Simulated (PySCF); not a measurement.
## NMR parameters of Ti(NCS)(NMe2)3

Ti(NCS)(NMe2)3, C7H18N4STi, point group C1.

Bonds: Ti1-N2, Ti1-N5, Ti1-N14, Ti1-N23, N2-C3, C3-S4, N5-C6, N5-C7, N14-C15, N14-C16, N23-C24, N23-C25. C6 carries H8, H9, H10; C7 carries H11, H12, H13; C15 carries H17, H18, H19; C16 carries H20, H21, H22; C24 carries H26, H27, H28; C25 carries H29, H30, H31.

GIAO calculations in PySCF on the PBE0-D3(BJ)/def2-SVP structure: isolated species, non-relativistic, equivalent atoms averaged; basis pcSseg-1 (pcSseg-2 on Ti).

Problem. Give the isotropic shieldings (ppm) with B3LYP, PBE, PBE0.

Solution. 
| atoms | environment | B3LYP | PBE | PBE0 |
| --- | --- | --- | --- | --- |
| Ti1 | Ti bonded to 4 N | -550 | -579 | -501 |
| S4 | sulfur bonded to C | 723 | 709 | 736 |
| N5/N14/N23 | nitrogen bonded to 2 C, Ti | -24.8 | -9.5 | -12.2 |
| N2 | nitrogen bonded to C, Ti | 37.9 | 34.6 | 46.0 |
| C3 | carbon bonded to N, S | 23.7 | 31.9 | 29.0 |
| C6/C7/C15/C16/C24/C25 | carbon bonded to N, 3 H | 135.7 | 135.8 | 141.7 |
| H8/H9/H10/H11/H12/H13/H17/H18/H19/H20/H21/H22/H26/H27/H28/H29/H30/H31 | hydrogen on a carbon bonded to N | 28.31 | 28.07 | 28.22 |
| HOMO–LUMO gap (eV) | – | 4.85 | 3.30 | 5.30 |

Problem. And the chemical shifts, against references computed in the same way?

Solution. 
```csv
atoms,"nucleus, reference",B3LYP,PBE,PBE0
Ti1,"49Ti, TiCl4",-451,-408,-439
S4,"33S, CS2",-237,-218,-240
N5/N14/N23,"15N, NH3",288.3,274.6,277.8
N2,"15N, NH3",225.6,230.4,219.7
C3,"13C, TMS",155.5,148.1,155.4
C6/C7/C15/C16/C24/C25,"13C, TMS",43.5,44.3,42.7
H8/H9/H10/H11/H12/H13/H17/H18/H19/H20/H21/H22/H26/H27/H28/H29/H30/H31,"1H, TMS",3.07,3.12,3.05
```

Problem. Which part of the shielding of Ti1 depends on the functional?

Solution. Diamagnetic: B3LYP 1617, PBE 1619, PBE0 1617 ppm; paramagnetic: B3LYP -2167, PBE -2199, PBE0 -2118 ppm. The diamagnetic part, set mainly by inner electrons, hardly moves; the paramagnetic part goes with low-lying magnetically allowed excitations and carries the spread.

The averaged H atoms aren't alike in the static structure (σ from 27 to 29 ppm); the average presumes fast exchange among these sites. Experimental scales use liquid or dissolved standards, which lie at an offset from isolated NH3 (liquid NH3: subtract about 20 ppm). Unscaled 15N shifts of sp2 nitrogen come out 20 to 40 ppm too high even then.

Wall-clock times with 31 atoms in the input: B3LYP/pcSseg-1 Ti:pcSseg-2 NMR shielding, 2.6 min; PBE/pcSseg-1 Ti:pcSseg-2 NMR shielding, 3.5 min; PBE0/pcSseg-1 Ti:pcSseg-2 NMR shielding, 3.9 min. They ran on 2 threads of Intel Xeon Platinum 8259CL. Each time covers all that its run computed. The hosts were shared with other jobs.
